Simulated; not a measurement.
Input (PBE0/def2-QZVPP): A basis named .json is the Basis Set Exchange file of that set.

Input:
```yaml
crystal:
  periodic: [false, false, false]
  atoms:
    - {symbol: C, position_ang: [-0.70739095, 1.40696469, -0.75268804]}
    - {symbol: Si, position_ang: [1.05556192, 1.43158572, -0.49864700]}
    - {symbol: C, position_ang: [1.76747712, -0.32945434, -0.28639303]}
    - {symbol: Si, position_ang: [0.71023101, -1.37926594, 0.83735708]}
    - {symbol: C, position_ang: [-1.03533119, -1.48594922, 0.18595908]}
    - {symbol: Si, position_ang: [-1.83150066, 0.24032585, -0.01209568]}
    - {symbol: H, position_ang: [-1.15015388, 2.30109546, -1.19075523]}
    - {symbol: H, position_ang: [1.81776143, 2.08496070, -1.62650309]}
    - {symbol: H, position_ang: [1.65525996, 2.15203299, 0.69882349]}
    - {symbol: H, position_ang: [1.79696846, -0.80931939, -1.27019447]}
    - {symbol: H, position_ang: [2.79380735, -0.27697961, 0.09038840]}
    - {symbol: H, position_ang: [1.30415977, -2.75111507, 1.00276753]}
    - {symbol: H, position_ang: [0.70627258, -0.80652486, 2.21615351]}
    - {symbol: H, position_ang: [-1.65164609, -2.11126279, 0.83957246]}
    - {symbol: H, position_ang: [-1.00131418, -1.96394689, -0.79860506]}
    - {symbol: H, position_ang: [-2.39170326, 0.48217487, 1.38085073]}
    - {symbol: H, position_ang: [-3.10803381, 0.05247888, -0.79636791]}
basis:
  gaussian:
    orbitals: def2-QZVPP.json
hamiltonian:
  xc: {name: PBE0}
total_charge: -1
```

Output:

```
WARN dft: RAYON_NUM_THREADS=8 ignored (pool sized by the plan → 8); use --threads N
Functional definition: PBE0
integrals: 2.14 GiB planned
2346 factors; their error is unknown
mean field: 13.31 GiB planned
mean field evaluation 1: about -26901.6294 eV, gradient 7.2e1 eV
mean field evaluation 2: about -26874.9645 eV, gradient 1.1e2 eV
mean field evaluation 4: about -26913.4609 eV, gradient 7.3e0 eV
mean field evaluation 8: about -26913.5836 eV, gradient 2.2e-1 eV
mean field evaluation 16: about -26913.5988 eV, gradient 5.8e-5 eV
mean field -26913.59882130 eV, -989.0565139902 hartree, gradient 5.7e-5 eV, S^2 0.000000; 0 other end points of the search recorded, 0 dependent functions left out
reference -26913.59887470 eV, -989.0565159526 hartree; 36, 36 occupied and 675, 675 virtual orbitals, 2346 factors
Total energy: -26913.59887470 eV, -989.0565159526 hartree
```
